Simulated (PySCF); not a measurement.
Computed structure and properties of [Nd(mal)]2+

System: [Nd(mal)]2+ (singlet in the valence; each metal's 4f electrons, 3 of them, lie in its core potential, out of spins and levels); start: template (C2v). Method: PySCF 2.14.0, RKS PBE0, Nd lcecp-1-SVP with ECP49, O def2-SVP, C def2-SVP, H def2-SVP; non-relativistic Hamiltonian with scalar-relativistic core potentials where named; density fitting; no spin-orbit coupling.

Input of the relaxation:

```python
mol = gto.M(atom='''
Nd     0.00000     0.00000    -0.98187
O      1.40000    -0.00000     1.11643
O     -1.40000     0.00000     1.11643
C      1.24000    -0.00000     2.37643
C     -1.24000     0.00000     2.37643
C      0.00000     0.00000     3.03643
H      2.17000    -0.00000     2.97643
H     -2.17000     0.00000     2.97643
H      0.00000     0.00000     4.11643''',
    basis={'Nd': 'lcecp-1-SVP', 'O': 'def2-SVP', 'C': 'def2-SVP', 'H': 'def2-SVP'},
    ecp={'Nd': 'lcecp-1-SVP'},
    charge=2, spin=0)
mf = dft.RKS(mol, xc='PBE0')
mf.grids.atom_grid = (50, 194)  # f atoms: unpruned, at least (60, 302)
mf = mf.density_fit()  # fitting sets: Nd AutoAux, O def2-universal-JKFIT, C def2-universal-JKFIT, H def2-universal-JKFIT
mf.conv_tol = 1e-08; mf.max_cycle = 55
mf.kernel(dm0)  # dm0: converged density of the start geometry
# quasi-Newton relaxation in Cartesian coordinates to a largest gradient under 0.00045 Eh/bohr, steps kept in the point group
```

Run from Python with OMP_NUM_THREADS=2; the lines above give its settings. Where DIIS fails, smearing, a level shift and second-order steps follow.
It took 40 s on 2 threads of Intel(R) Xeon(R) Platinum 8488C (Sapphire Rapids) (shared host), from the converged density of the start.

Course of the relaxation:

```tsv
step	energy above end (eV)	largest force component within the symmetry (eV/Å)
0	1.8961	5.583
1	1.0179	5.038
2	0.0441	1.349
3	0.0075	0.465
4	0.0005	0.065
5	0.0001	0.020
6	0.0000	0.007
```

Relaxed geometry (C2v):

```xyz
9

Nd    0.0000    0.0000   -0.6035
O     1.3041    0.0000    1.0490
O    -1.3041    0.0000    1.0490
C     1.2177    0.0000    2.3472
C    -1.2177    0.0000    2.3472
C     0.0000    0.0000    3.0229
H     2.1750    0.0000    2.8912
H    -2.1750    0.0000    2.8912
H     0.0000    0.0000    4.1154
```

```tsv
contact	Å
Nd1–O2 (mal)	2.105
```

On the finer grid (75, 302):

The HOMO is -16.82 eV and the LUMO is -12.37 eV. The dipole about the centre of mass is 0.85 D, the set of Mulliken populations of Nd1 outside the core potential is s 2.09, p 6.07, d 0.94, f 0.07 and the D3(BJ) dispersion energy (not in the energies) is -0.199 eV.

```json
{"atom": "Nd1", "Mulliken (e)": "1.84", "Löwdin (e)": "1.58", "spin (e)": "0.00"}
{"atom": "O2", "Mulliken (e)": "-0.41", "Löwdin (e)": "-0.15", "spin (e)": "0.00"}
{"atom": "O3", "Mulliken (e)": "-0.41", "Löwdin (e)": "-0.15", "spin (e)": "0.00"}
{"atom": "C4", "Mulliken (e)": "0.32", "Löwdin (e)": "0.26", "spin (e)": "0.00"}
{"atom": "C5", "Mulliken (e)": "0.32", "Löwdin (e)": "0.26", "spin (e)": "0.00"}
{"atom": "C6", "Mulliken (e)": "-0.14", "Löwdin (e)": "-0.08", "spin (e)": "0.00"}
{"atom": "H7", "Mulliken (e)": "0.17", "Löwdin (e)": "0.09", "spin (e)": "0.00"}
{"atom": "H8", "Mulliken (e)": "0.17", "Löwdin (e)": "0.09", "spin (e)": "0.00"}
{"atom": "H9", "Mulliken (e)": "0.16", "Löwdin (e)": "0.10", "spin (e)": "0.00"}
```

The 4f levels lie in the core potential and are missing. Their spin isn't counted.

On the grid (50, 194), as all that follows. Harmonic modes: a minimum; lowest 161 cm⁻¹ (negative: unstable), highest 3247 cm⁻¹, zero-point energy 1.572 eV.

Taking off one mal (charge -1, singlet; the rest: singlet) in vacuum, both parts rigid, costs 25.75 eV; the small basis without counterpoise inflates it. Most of it is the attraction of opposite charges; other ways to part are cheaper, and one spin state was tried for the rest.

Rigid scan of mal along the line from its metal:

```csv
distance to the donors' midpoint (Å),energy (eV)
1.35,1.612
1.45,0.659
1.55,0.151
1.65,0.000
1.75,0.125
1.85,0.451
2.05,1.475
```

One start shape was tried, so this needn't be the lowest isomer.

An lcecp potential fixes the number of 4f electrons, so in runs with it no electron can move into or out of that shell.
